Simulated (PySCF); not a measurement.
Bonds: Ti1-S2, Ti1-F11, Ti1-S12, Ti1-F21, Ti1-F22, Ti1-F23, S2-C3, S2-C4, S12-C13, S12-C14. C3 carries H5, H6, H7; C4 carries H8, H9, H10; C13 carries H15, H16, H17; C14 carries H18, H19, H20.

Geometry: PBE0-D3(BJ)/def2-SVP; GIAO shifts from PySCF 2.14.0 with density-fitted response routines, gas phase, non-relativistic, averaged over equivalent atoms.

At PBE/pcSseg-1 (pcSseg-2 on Ti) (317 basis functions):
```csv
atoms,δ (ppm)
Ti1,-848.2
S2/S12,-19.9
C3/C4/C13/C14,25.5
H5/H6/H7/H8/H9/H10/H15/H16/H17/H18/H19/H20,2.27
F11/F21,274.8
F22/F23,241.3
```

Scale: ⁴⁹Ti (σref -987.14) against TiCl4; ³³S (σref 490.84) against CS2; ¹³C (σref 180.03) and ¹H (σref 31.20) against TMS; ¹⁹F (σref 144.73) vs CFCl3 (reference shieldings calculated alike).

Estimate the result of repeating the calculation with PBE0/pcSseg-1 (pcSseg-2 on Ti).

Results:


| atoms | δ at PBE0/pcSseg-1 (pcSseg-2 on Ti) | change |
| --- | --- | --- |
| Ti1 | -975.8 | -127.6 |
| S2/S12 | -51.9 | -32.0 |
| C3/C4/C13/C14 | 23.8 | -1.7 |
| H5/H6/H7/H8/H9/H10/H15/H16/H17/H18/H19/H20 | 2.25 | -0.02 |
| F11/F21 | 282.8 | +8.0 |
| F22/F23 | 232.6 | -8.7 |

δ = σ(ref) − σ, references computed at the same level: ⁴⁹Ti (-940.31 ppm) vs TiCl4; ³³S (495.66 ppm) against CS2; ¹³C (184.41 ppm) and ¹H (31.27 ppm) vs TMS; ¹⁹F (177.25 ppm) against CFCl3.

The largest change is at Ti1 (Ti bonded to 4 F, 2 S). Cost: 317 basis functions.

Unscaled 19F shifts against computed CFCl3 carry errors that often reach 10 to 50 ppm.

Wall time of the runs with 23 atoms in the input: PBE/pcSseg-1 Ti:pcSseg-2 NMR shielding, 51 s; PBE0/pcSseg-1 Ti:pcSseg-2 NMR shielding, 65 s. They ran on 2 threads of Intel Xeon 6975P-C. Each time covers all that its run computed. The hosts were shared with other jobs, which can slow a run.
